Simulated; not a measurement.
## Molecular dynamics of AlH$_{8}$N$_{3}$

The input (input.yaml):

```yaml
crystal:
  periodic: [false, false, false]
  atoms:
    - { symbol: Al, position_ang: [-0.10215, 0.127208, 0.181344] }
    - { symbol: H, position_ang: [0.781666, -1.218813, 1.134233] }
    - { symbol: "N", position_ang: [0.536573, 1.798916, 0.297425] }
    - { symbol: "N", position_ang: [-1.815968, -0.28254, 0.526564] }
    - { symbol: H, position_ang: [0.981334, -1.372767, 0.14169] }
    - { symbol: "N", position_ang: [0.793808, -0.896791, -1.175322] }
    - { symbol: H, position_ang: [1.340378, 2.156771, -0.2225] }
    - { symbol: H, position_ang: [0.304406, 2.44652, 1.053213] }
    - { symbol: H, position_ang: [-2.58868, 0.369607, 0.37738] }
    - { symbol: H, position_ang: [-2.118623, -1.035301, 1.146826] }
    - { symbol: H, position_ang: [1.637242, -0.58109, -1.668578] }
    - { symbol: H, position_ang: [0.250012, -1.512021, -1.792178] }
basis:
  gaussian: { orbitals: def2-SVP }
hamiltonian:
  xc: pbe
  dispersion: d4
md:
  timestep: 0.5
  n_steps: 200
  ensemble: nve
  temperature: 100.0
  initial_velocities: maxwell_boltzmann
  seed: 8541
```

Launched with:

```bash
$ dft run input.yaml --threads 2 --pin off --max-ram 3072MiB --backend cpu --events-out ev --progress --plain --runs-dir out
```

It starts at the highest image of a converged band, a first-order saddle point between two minima.

Output, in part (step lines, the closing report, with atoms numbered from 0):

```
md step     0: t =     0.00 fs  T =   100.0 K  F+E_penalty+E_count = -11183.90196904 eV  E_kin = 0.129260 eV  conserved = -11183.77270904 eV  (27 SCF iters)
md step     1: t =     0.50 fs  T =    96.2 K  F+E_penalty+E_count = -11183.89693781 eV  E_kin = 0.124352 eV  conserved = -11183.77258597 eV  (31 SCF iters)
md step     2: t =     1.00 fs  T =    86.4 K  F+E_penalty+E_count = -11183.88386718 eV  E_kin = 0.111617 eV  conserved = -11183.77225049 eV  (30 SCF iters)
md step     3: t =     1.50 fs  T =    74.4 K  F+E_penalty+E_count = -11183.86798818 eV  E_kin = 0.096141 eV  conserved = -11183.77184734 eV  (30 SCF iters)
md step     4: t =     2.00 fs  T =    65.0 K  F+E_penalty+E_count = -11183.85554000 eV  E_kin = 0.083972 eV  conserved = -11183.77156815 eV  (31 SCF iters)
md step     5: t =     2.50 fs  T =    61.3 K  F+E_penalty+E_count = -11183.85083539 eV  E_kin = 0.079289 eV  conserved = -11183.77154682 eV  (29 SCF iters)
md step     6: t =     3.00 fs  T =    63.8 K  F+E_penalty+E_count = -11183.85422499 eV  E_kin = 0.082446 eV  conserved = -11183.77177885 eV  (29 SCF iters)
md step     7: t =     3.50 fs  T =    69.6 K  F+E_penalty+E_count = -11183.86215243 eV  E_kin = 0.090023 eV  conserved = -11183.77212929 eV  (30 SCF iters)
[... lines left out ...]
Total energy: -11184.11391221 eV, -411.0086054089 hartree
Atom 0 at    -0.207827     0.311011    -0.225284 Å, force     0.570458    -0.986624     0.062018 eV/Å
Atom 1 at     0.584757    -1.983330     4.250360 Å, force     0.224347    -0.422531     0.181774 eV/Å
Atom 2 at     0.595415     1.715079     0.477294 Å, force    -0.760205     0.759320     1.365882 eV/Å
Atom 3 at    -1.558884    -0.435451     0.648049 Å, force    -0.941143    -0.246603    -0.082637 eV/Å
Atom 4 at     0.929823    -2.618536     4.555492 Å, force    -0.229836     0.426066    -0.195756 eV/Å
Atom 5 at     0.670673    -0.809923    -1.312950 Å, force     0.545115     0.602438    -0.122482 eV/Å
Atom 6 at     1.279436     2.277538     0.010477 Å, force     0.705598     0.546956    -0.410806 eV/Å
Atom 7 at     0.235413     2.247326     1.307559 Å, force     0.330569    -0.564017    -0.907689 eV/Å
Atom 8 at    -2.009816     0.081523     1.401601 Å, force    -0.250719     0.078180     0.141899 eV/Å
Atom 9 at    -2.259820    -1.059998     0.217416 Å, force     0.318453     0.189462     0.241211 eV/Å
Atom 10 at     1.699140    -0.822742    -1.389802 Å, force    -0.471036    -0.014518    -0.111548 eV/Å
Atom 11 at     0.278528    -1.706092    -1.573732 Å, force    -0.041601    -0.368129    -0.161866 eV/Å
Dipole moment:    -0.126234     0.162394    -0.032966 e Å
```

The steps, from the saved trajectory:

```
time (fs)  T (K)  potential energy less start (eV)  conserved less start (meV/atom)
      0.0    100                             0.000                             0.00
      3.0     64                             0.048                             0.08
      6.0     54                             0.060                             0.07
      9.0     85                             0.019                             0.01
     12.0     68                             0.043                             0.09
     15.0    100                             0.000                             0.05
     18.0    152                            -0.066                             0.03
     21.0    200                            -0.128                             0.09
     24.0    279                            -0.231                             0.03
     27.0    315                            -0.278                             0.04
     30.0    326                            -0.291                             0.08
     33.0    357                            -0.332                             0.02
     36.0    336                            -0.304                             0.07
     39.0    333                            -0.300                             0.07
     42.0    371                            -0.351                             0.00
     45.0    378                            -0.359                             0.08
     48.0    403                            -0.391                             0.07
     51.0    431                            -0.428                             0.01
     54.0    414                            -0.405                             0.07
     57.0    411                            -0.402                             0.04
     60.0    393                            -0.378                             0.03
     63.0    354                            -0.327                             0.08
     66.0    359                            -0.335                             0.03
     69.0    351                            -0.324                             0.02
     72.0    323                            -0.287                             0.10
     75.0    344                            -0.315                             0.04
     78.0    350                            -0.322                             0.03
     81.0    334                            -0.302                             0.07
     84.0    339                            -0.309                             0.03
     87.0    320                            -0.283                             0.06
     90.0    298                            -0.254                             0.07
     93.0    295                            -0.252                             0.01
     96.0    267                            -0.215                             0.07
     99.0    263                            -0.210                             0.08
```

The run went to its last step. The conserved energy stayed within 0.1 meV per atom of its start (net change 0.076 meV per atom), so the integration is sound. The system heated up, since it started high on the potential surface and ran downhill. A run of 0.1 ps of so small a system gives no equilibrium averages. The orbitals stay closed-shell, which can raise the energy where a bond breaks towards radicals; this wasn't checked here.

The step under study would form Al1–N6, H2–H5 and break Al1–H2, H5–N6. These pairs go: Al1–N6 1.92 → 1.79 Å, H2–H5 1.02 → 0.78 Å, Al1–H2 1.87 → 5.09 Å, H5–N6 1.41 → 6.15 Å. In the last frame they stand as after the step (other bonds may differ from the relaxed reactants and products). Also parted: Al1–H5 1.85 → 5.72 Å. It ends as AlH6N3 + H2. Pairs count as bonded within 1.25 times the sum of covalent radii (0.12 Å more for H–H).

Last frame:

```xyz
12
Properties=species:S:1:pos:R:3
Al -0.208 0.311 -0.225
H 0.585 -1.983 4.250
N 0.595 1.715 0.477
N -1.559 -0.435 0.648
H 0.930 -2.619 4.556
N 0.671 -0.810 -1.313
H 1.279 2.277 0.011
H 0.235 2.247 1.308
H -2.010 0.082 1.402
H -2.260 -1.060 0.217
H 1.699 -0.823 -1.390
H 0.279 -1.706 -1.574
```

Time of the run: 4.1 min on 2 threads of Intel(R) Xeon(R) Platinum 8375C CPU @ 2.90GHz (Ice Lake) (shared host), peak memory 0.21 GiB.
